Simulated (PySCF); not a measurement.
Someone meant to run SCAN/STO-3G (PySCF) on C₃H₈In (SMILES C[CH2][In][CH3]), doublet, geometry from GFN2-xTB (such geometries of metal compounds can be far from the true shape) (the spin is typed, not shown lowest) (all electrons, no relativity).

Input for PySCF:
```python
from pyscf import gto, scf, dft

mol = gto.M(
    atom='''
In    0.180383    0.451338    0.200769
C    -1.561851    1.146072    1.674964
H    -1.894097    0.254443    2.206083
H    -2.386511    1.537348    1.079984
H    -1.243701    1.899721    2.392665
C    -0.155828   -1.704880   -0.895024
C     0.835226   -2.012747   -1.996975
H    -1.178863   -1.649088   -1.274179
H    -0.111466   -2.444806   -0.092684
H     1.853456   -2.044741   -1.606074
H     0.790707   -1.255953   -2.782148
H     0.626431   -2.983154   -2.459134
''',
    basis='sto-3g',
    charge=0,
    spin=1,
    verbose=4,
)

mf = dft.UKS(mol)
mf.xc = 'scan'
mf.max_cycles = 200
mf.conv_tol = 1e-2
mf.kernel()
mf.analyze()
```

The log (banner, timings and long lists left out):

```
PySCF version 2.14.0

[INPUT] verbose = 4
[INPUT] num. atoms = 12
[INPUT] num. electrons = 75
[INPUT] charge = 0
[INPUT] spin (= nelec alpha-beta = 2S) = 1
[INPUT] symmetry False subgroup None
[INPUT] Mole.unit = angstrom
[INPUT] Symbol           X                Y                Z      unit          X                Y                Z       unit  Magmom
[...]
nuclear repulsion = 303.280897456106
number of shells = 28
number of NR pGTOs = 150
number of NR cGTOs = 50
basis = sto-3g
ecp = {}

******** <class 'pyscf.dft.uks.UKS'> ********
method = UKS
initial guess = minao
damping factor = 0
level_shift factor = 0
DIIS = <class 'pyscf.scf.diis.CDIIS'>
diis_start_cycle = 1
diis_space = 8
diis_damp = 0
SCF conv_tol = 0.01
SCF conv_tol_grad = None
SCF max_cycles = 50
direct_scf = True
direct_scf_tol = 1e-13
number electrons alpha = 38  beta = 37
XC library pyscf.dft.libxc version 7.1.2
    S. Lehtola, C. Steigemann, M. J. T. Oliveira, and M. A. L. Marques,  SoftwareX 7, 1–5 (2018)
XC functionals = scan
    J. Sun, A. Ruzsinszky, and J. P. Perdew,  Phys. Rev. Lett. 115, 036402 (2015)
    J. Sun, A. Ruzsinszky, and J. P. Perdew,  Phys. Rev. Lett. 115, 036402 (2015)
radial grids:
    Treutler-Ahlrichs [JCP 102, 346 (1995); DOI:10.1063/1.469408] (M4) radial grids

becke partition: Becke, JCP 88, 2547 (1988); DOI:10.1063/1.454033
pruning grids: <function nwchem_prune>
grids dens level: 3
symmetrized grids: False
atomic radii adjust function: <function treutler_atomic_radii_adjust>
small_rho_cutoff = 0
<class 'pyscf.dft.uks.UKS'> does not have attributes  max_cycles
Set gradient conv threshold to 0.1
tot grids = 142696
init E= -5787.84015080982

cycle= 1 E= -5802.79499289085  delta_E=  -15  |g|= 0.336  |ddm|= 2.82
cycle= 2 E= -5802.85173923269  delta_E= -0.0567  |g|= 0.221  |ddm|= 1.36
cycle= 3 E= -5802.90679847082  delta_E= -0.0551  |g|= 0.108  |ddm|= 0.858
cycle= 4 E= -5802.91539333705  delta_E= -0.00859  |g|= 0.03  |ddm|= 0.233
Extra cycle  E= -5802.91447951194  delta_E= 0.000914  |g|= 0.0463  |ddm|= 0.137
converged SCF energy = -5802.91447951194  <S^2> = 0.75330571  2S+1 = 2.003303
**** SCF Summaries ****
Total Energy =                       -5802.914479511937316
Nuclear Repulsion Energy =             303.280897456106118
One-electron Energy =                -8634.555061360479158
Two-electron Energy =                 2528.359684392436066
Two-electron Coulomb Energy =         2704.768531107617946
DFT Exchange-Correlation Energy =     -176.408846715181937
[...]
spin_pop of  0 In 3dx2-y2   -0.00000
spin_pop of  0 In 4dxy      0.00029
spin_pop of  0 In 4dyz      0.01523
spin_pop of  0 In 4dz^2     0.00004
spin_pop of  0 In 4dxz      0.00572
spin_pop of  0 In 4dx2-y2   -0.00023
spin_pop of  1 C 1s       -0.00000
spin_pop of  1 C 2s        0.01770
spin_pop of  1 C 2px       0.06376
spin_pop of  1 C 2py       0.00518
spin_pop of  1 C 2pz       0.03571
spin_pop of  2 H 1s        0.00084
spin_pop of  3 H 1s       -0.00263
spin_pop of  4 H 1s       -0.00458
spin_pop of  5 C 1s       -0.00000
spin_pop of  5 C 2s        0.02121
spin_pop of  5 C 2px       0.01415
spin_pop of  5 C 2py       0.11449
spin_pop of  5 C 2pz       0.02356
spin_pop of  6 C 1s        0.00000
spin_pop of  6 C 2s       -0.00153
spin_pop of  6 C 2px      -0.00280
spin_pop of  6 C 2py      -0.00134
spin_pop of  6 C 2pz      -0.00286
spin_pop of  7 H 1s       -0.00102
spin_pop of  8 H 1s       -0.00252
spin_pop of  9 H 1s        0.00163
spin_pop of  10 H 1s        0.00144
spin_pop of  11 H 1s        0.00460
 ** Mulliken Spin Density (per atom)  **
spin density of  0 In =      0.71501
spin density of  1 C =      0.12234
spin density of  2 H =      0.00084
spin density of  3 H =     -0.00263
spin density of  4 H =     -0.00458
spin density of  5 C =      0.17342
spin density of  6 C =     -0.00852
spin density of  7 H =     -0.00102
spin density of  8 H =     -0.00252
spin density of  9 H =      0.00163
spin density of  10 H =      0.00144
spin density of  11 H =      0.00460
 ** Mulliken pop alpha/beta on meta-lowdin orthogonal AOs **
 ** Mulliken pop       alpha | beta **
In total            38.00000 | 37.00000
 ** Mulliken atomic charges   ( Nelec_alpha | Nelec_beta ) **
charge of  0In =      0.33320  (    24.69090     23.97589 )
charge of  1C =     -0.29215  (     3.20724      3.08490 )
charge of  2H =      0.02826  (     0.48629      0.48545 )
charge of  3H =      0.02841  (     0.48448      0.48711 )
charge of  4H =      0.02815  (     0.48364      0.48821 )
charge of  5C =     -0.10502  (     3.13922      2.96580 )
charge of  6C =     -0.13459  (     3.06304      3.07156 )
charge of  7H =      0.00935  (     0.49482      0.49583 )
charge of  8H =      0.00932  (     0.49408      0.49660 )
charge of  9H =      0.03245  (     0.48459      0.48296 )
charge of  10H =      0.03140  (     0.48502      0.48358 )
charge of  11H =      0.03123  (     0.48669      0.48209 )
Dipole moment(X, Y, Z, Debye):  0.93935,  0.31805, -0.35482
```

Task: What went wrong, and how is it mended?

Result: mf.max_cycles is no attribute (max_cycle is), and conv_tol is loose. The run ends without an error, but with the wrong result: -5802.91448 Eh against -5802.91613 Eh for the correct input (1.03 kcal/mol). Mend: drop both lines.
```diff
 mf.xc = 'scan'
-mf.max_cycles = 200
-mf.conv_tol = 1e-2
 mf.kernel()
```
